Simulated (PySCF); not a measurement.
Species: C6H11F3SeSi.
SMILES: `C[Si@@H]([SeH])[C@@H]1CC[C@@H]1C(F)(F)F`

Method used: PySCF, TDDFT B3LYP/def2-SVPD, vertical, gas phase, core orbitals frozen in the response. Geometry: PBE0-D3(BJ)/def2-SVP, one conformer, isolated molecule. The B3LYP/def2-SVPD calculation is non-relativistic and has no spin–orbit coupling, an omission that weighs most on selenium. Torsions of this conformer, `[CH3:1][Si@@H:2]([SeH:3])[C@@H:4]1[CH2:5][CH2:6][C@@H:7]1[C:8]([F:9])([F:10])[F:11]`: C1–Si2–C4–C5 -76°, C6–C7–C8–F9 -54°, H–Se3–Si2–C1 10°.

Computed singlets with f of 0.002 or more:

| state | λ (nm) | f |
| --- | --- | --- |
| S1 | 233.5 | 0.011 |
| S2 | 222.9 | 0.037 |
| S3 | 204.6 | 0.0069 |
| S4 | 197.0 | 0.0066 |
| S5 | 185.0 | 0.023 |
| S6 | 184.6 | 0.017 |
| S7 | 177.7 | 0.010 |
| S8 | 175.0 | 0.025 |
| S9 | 174.6 | 0.0025 |
| S10 | 170.0 | 0.013 |

Problem. Turn these into Einstein A coefficients, radiative lifetimes, transition dipoles and integrated cross-sections.

Solution. Relations used (vacuum, state to state): A = 0.6670 f ν̃² s⁻¹ (ν̃ in cm⁻¹); τ = 1/A; f = (2/3) ΔE |μ|² in atomic units; ∫σ dE = 109.76 f Mb·eV.

| state | A (s⁻¹) | τ | \|μ\| (D) | ∫σ dE (Mb·eV) |
| --- | --- | --- | --- | --- |
| S1 | 1.4×10⁷ | 72 ns | 0.75 | 1.2 |
| S2 | 5.0×10⁷ | 20 ns | 1.33 | 4.1 |
| S3 | 1.1×10⁷ | 91 ns | 0.55 | 0.76 |
| S4 | 1.1×10⁷ | 89 ns | 0.52 | 0.72 |
| S5 | 4.5×10⁷ | 22 ns | 0.95 | 2.5 |
| S6 | 3.3×10⁷ | 31 ns | 0.81 | 1.8 |
| S7 | 2.2×10⁷ | 46 ns | 0.62 | 1.1 |
| S8 | 5.4×10⁷ | 18 ns | 0.96 | 2.7 |
| S9 | 5.4×10⁶ | 190 ns | 0.30 | 0.27 |
| S10 | 2.9×10⁷ | 34 ns | 0.68 | 1.4 |

The rates are for emission to S0 at the absorption energy, with no other channel.

Problem. How much energy does a mole of photons resonant with S8 carry?

Solution. 7.085 eV × 96.485 = 684 kJ/mol (163 kcal/mol).

Problem. Suppose S1 emitted 0.3 eV lower with the same transition dipole. How would A change?

Solution. At fixed |μ|, A goes as the cube of the energy: (5.01/5.31)³ = 0.84, which makes τ about 86 ns.

Problem. What is the integrated cross-section of all computed states together?

Solution. Σf = 0.152 over S1 to S10, so 109.76 × Σf ≈ 16.7 Mb·eV.

Timing: the TDDFT B3LYP/def2-SVPD run behind this (22 atoms in its input) took 77 s (wall time) on 2 threads of AMD EPYC 7B13, with a peak memory of 2.2 GiB. The host was shared, so the time is rough.
